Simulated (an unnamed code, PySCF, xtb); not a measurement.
Gas-phase reaction 2 R1 → P1 + P2, each structure at its B3LYP-D3(BJ)/def2-SVP stationary point, reached from a drawn start (curvature not checked).
P1: H2O (SMILES O), charge 0, multiplicity 1.
R1, H4O4Si (SMILES O[Si](O)(O)O) (charge 0, multiplicity 1):
```xyz
9

Si     0.000     0.000     0.000
O      1.000     0.982     0.875
H      1.825     0.578     1.168
O     -1.000    -0.982     0.875
H     -1.825    -0.578     1.168
O      0.982    -1.000    -0.875
H      0.578    -1.825    -1.168
O     -0.982     1.000    -0.875
H     -0.578     1.825    -1.168
```
P2: H6O7Si2 (SMILES O[Si](O)(O)O[Si](O)(O)O), charge 0, multiplicity 1.

P less R. No zero-point or thermal terms. One arrangement of each flexible species, with no search for the lowest.

Cores are frozen in the correlated methods.

Programs: unnamed code (Gaussian orbitals); PySCF for the D3/D4 terms; xtb for the GFN methods. All values are computed, each at the level named.

Task: One of these levels gives -2.15 kcal/mol for the reaction energy. Which one is it?
(A) PBE-D3(BJ)/def2-TZVPP
(B) MP2/cc-pV(Q+d)Z
(C) HF/cc-pV(T+d)Z
(D) GFN1-xTB

Result: C, HF/cc-pV(T+d)Z. The others give 1.21 (GFN1-xTB), -4.16 (PBE-D3(BJ)/def2-TZVPP), -4.80 (MP2/cc-pV(Q+d)Z)

The unnamed code is an electronic-structure program.
